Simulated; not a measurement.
No III, configuration [Rn] 5f13.75 7p0.25 (fractional occupations, a model configuration). Calculated with a radial shooting solver on a logarithmic mesh with Libxc functionals: scalar-relativistic Kohn-Sham, PBEsol, spin-polarised, spherical densities, finite nucleus; open shells are filled with parallel spins first (spin-orbit coupling, left out, can overturn this in heavy ions); Fermi nuclear charge, rms radius 5.9 fm (estimated from 0.836 A^(1/3) + 0.57 fm).

Local quantities along the radius. ELF = 1/(1 + alpha^2) is the electron localisation function; alpha = (tau - tau_W)/tau_unif compares the Pauli kinetic energy density with that of the uniform gas (summed over spins); s = |grad rho|/(2 (3 pi^2)^(1/3) rho^(4/3)) is the reduced gradient; r v_xc is r times the local exchange-correlation potential of spin up (hartree bohr). tau is taken from the large components.

r (bohr)     ELF    alpha       s   r v_xc
0.0009436  1.000  0.01872  0.9769  -0.1659
0.001107   1.000  0.02075  0.9108  -0.1806
0.00131    0.999  0.02339  0.8519  -0.1982
0.001537   0.999  0.02658  0.8052  -0.2169
0.001804   0.999  0.03064  0.7670  -0.2375
0.002117   0.999  0.03594  0.7370  -0.2600
0.002504   0.998  0.04340  0.7139  -0.2854
0.002939   0.997  0.05312  0.6996  -0.3111
0.003449   0.996  0.06668  0.6928  -0.3377
0.004047   0.993  0.08613  0.6934  -0.3648
0.004787   0.987   0.1166  0.7016  -0.3930
0.005618   0.975   0.1610  0.7161  -0.4187
0.006593   0.950   0.2302  0.7354  -0.4422
0.007737   0.897   0.3394  0.7553  -0.4627
0.009152   0.787   0.5206  0.7678  -0.4805
0.01074    0.624   0.7756  0.7559  -0.4943
0.0126     0.457    1.090  0.7004  -0.5070
0.01479    0.354    1.351  0.5912  -0.5241
0.0175     0.343    1.385  0.4450  -0.5581
0.02053    0.422    1.170  0.3327  -0.6139
0.02409    0.560   0.8866  0.2846  -0.6863
0.02827    0.685   0.6786  0.2970  -0.7609
0.03345    0.747   0.5824  0.3507  -0.8274
0.03925    0.727   0.6127  0.4172  -0.8700
0.04606    0.616   0.7887  0.4699  -0.8889
0.05405    0.446    1.115  0.4601  -0.8922
0.06394    0.349    1.365  0.3453  -0.9127
0.07504    0.417    1.183  0.2229  -0.9927
0.08806    0.583   0.8457  0.2025   -1.110
0.1033     0.692   0.6674  0.2729   -1.204
0.1222     0.660   0.7171  0.3810   -1.237
0.1434     0.477    1.046  0.4357   -1.206
0.1683     0.327    1.435  0.3310   -1.182
0.1975     0.412    1.195  0.1745   -1.284
0.2337     0.630   0.7660  0.1869   -1.435
0.2742     0.712   0.6366  0.3102   -1.510
0.3218     0.629   0.7677  0.4628   -1.462
0.3777     0.398    1.230  0.5411   -1.327
0.4467     0.296    1.543  0.3729   -1.253
0.5243     0.478    1.045  0.2314   -1.354
0.6152     0.633   0.7616  0.2819   -1.444
0.722      0.612   0.7965  0.3843   -1.457
0.854      0.513   0.9752  0.4610   -1.404
1.002      0.457    1.089  0.4884   -1.345
1.176      0.477    1.047  0.5185   -1.300
1.38       0.518   0.9647  0.6074   -1.244
1.633      0.507   0.9863  0.7916   -1.145
1.916      0.409    1.202   1.083   -1.003
2.248      0.236    1.798   1.545  -0.8188
2.639      0.079    3.420   2.223  -0.6373
3.121      0.016    7.754   2.925  -0.5214
3.663      0.010    9.900   2.827  -0.4372
4.298      0.027    5.958   2.518  -0.4093
5.044      0.059    3.995   3.148  -0.3551
5.967      0.049    4.399   4.864  -0.3230
7.002      0.020    7.003   8.163  -0.3123
8.217      0.004    14.89   15.25  -0.2509
9.643      0.001    42.48   32.16  -0.1579

On this mesh the ELF has minima near r = 0.017, 0.064, 0.17, 0.45, 1.0 bohr, which separate the shells, and maxima near 0.033 (0.75), 0.10 (0.69), 0.27 (0.71), 0.62 (0.63), 1.4 (0.52).

Cost: the calculation behind this needed 0.4 s (wall time) on one thread (processor not recorded).
